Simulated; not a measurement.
Reactions of `O=C(S)[NH][GeH3]`.

Computed with an electronic-structure code on PBE0-D4/def2-TZVP structures; ΔE is electronic, products minus reactants. CBS: MP2 limit from def2 TZ/QZ plus the TZ coupled-cluster correction, frozen cores. This one scheme is used for every species, atoms too. Functionals use def2-TZVPP. No spin–orbit coupling; open shells (•) take unrestricted orbitals. Spin–orbit coupling would lower the free atoms: a little for C, O, S; clearly for Ge. Bonds to Ge, Se are less sure, by a few kJ/mol each and by 10 to 20 or more in all where they break to atoms, as the def2 sets lack core-valence functions. Scalar relativity is left out up to krypton. Each species was taken in one conformer, which may not be the lowest.

| reaction | CCSD(T)/CBS(def2) (kJ/mol) |
| --- | --- |
| `O=C(S)[NH][GeH3]` + H₂Se → `[GeH3][SeH]` + `NC(=O)S` | -29 |
| `O=C(S)[NH][GeH3]` → C• + Ge• + 5 H• + N• + O• + S• | 3433 |
| `O=C(S)[NH][GeH3]` + `BN` → `B[NH][GeH3]` + `NC(=O)S` | ? |
| `O=C(S)[NH][GeH3]` + `O=C[SeH]` → `O=C[Se]C(=O)S` + `[NH2][GeH3]` | 67 |
| `O=C(S)[NH][GeH3]` → `NC(=O)S` + `[GeH2]` | ? |
| `O=C(S)[NH][GeH3]` → `OC1[NH][GeH2][S]1` | 35 |
| `O=C(S)[NH][GeH3]` + `N=CS` → `N=[C](S)[GeH3]` + `NC(=O)S` | ? |
| `O=C(S)[NH][GeH3]` + NH₃ → `NC(=O)S` + `[NH2][GeH3]` | 32 |
| `O=C(S)[NH][GeH3]` + `CNC` → `C[N](C)[GeH3]` + `NC(=O)S` | 27 |
| `O=C(S)[NH][GeH3]` + `O[SiH](O)F` → `O[SiH](F)[O][GeH3]` + `NC(=O)S` | -12 |

(1) Fill in the missing values. (An estimate is asked.)

Largest T1 diagnostic: 0.017, for `O=C[Se]C(=O)S`.

Results:

(1) Computed: `O=C(S)[NH][GeH3]` + `BN` → `B[NH][GeH3]` + `NC(=O)S`: +27.6 kJ/mol; `O=C(S)[NH][GeH3]` → `NC(=O)S` + `[GeH2]`: +196.6 kJ/mol; `O=C(S)[NH][GeH3]` + `N=CS` → `N=[C](S)[GeH3]` + `NC(=O)S`: +41.8 kJ/mol.

Wall times of runs on species here (3 to 13 atoms): PBE0-D4/def2-TZVPP single point (18 runs), 0.46 to 6 s each; PBE0-D4/def2-TZVP vibrational analysis (15 runs), 3 s to 3.6 min each. They ran on 2 to 4 threads of various AMD EPYC, Arm Neoverse and Intel Xeon processors (where recorded). Some hosts were shared, so the times are rough. The program was a development build.
